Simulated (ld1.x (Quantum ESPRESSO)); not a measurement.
Pseudopotential generation for neptunium: RRKJ, PBE, scalar-relativistic.

```json
{"Element": "Np (Z = 93)", "Generator": "ld1.x (Quantum ESPRESSO) 7.5", "Type": "norm-conserving RRKJ (Kleinman–Bylander form)", "Functional": "PBE", "Relativity": "scalar-relativistic", "Frozen core": "[Xe] 4f14 5d10", "Valence charge": "15", "Reference configuration": "5f4 6s2 6p6 6d1 7s1 7p1", "Partial waves": "6s (bound): rc 1.85 bohr; 6d (bound): rc 4.10 bohr; 5f (bound): rc 1.15 bohr; 6p (bound): rc 2.55 bohr", "Local potential": "the p channel", "Core correction": "Bessel-smoothed model core inside 1.15 bohr"}
```

Occupied shells without a wave of their own: 7p, 7s. They enter only through the test configuration that unscreens the potential, and ld1.x also counts them in the model core charge.

All-electron outer shells of the reference configuration (PBE, scalar-relativistic, ld1.x):

```
shell  level (eV)  outermost node (bohr)  outermost maximum (bohr)
   5p     -218.79                   0.40                      0.69
   5d     -106.09                   0.42                      0.78
   6s      -51.41                   0.76                      1.32
   6p      -25.44                   0.87                      1.58
   5f       -5.70                   0.43                      1.02
   7s       -5.18                   1.71                      3.38
   6d       -3.37                   1.05                      2.32
   7p       -1.80                   2.16                      4.79
```

Task: Is a potential produced?

Result: No. ld1.x (Quantum ESPRESSO) 7.5 stopped with "compute_phi: phi has nodes before r_c": the RRKJ expansion in Bessel functions gave a pseudo-wave with a node inside its radius. Before that it printed "This function has    1 nodes for 0 < r <    1.854".

Cost: the run behind this lasted 0.67 s of wall time on one thread (processor not recorded).
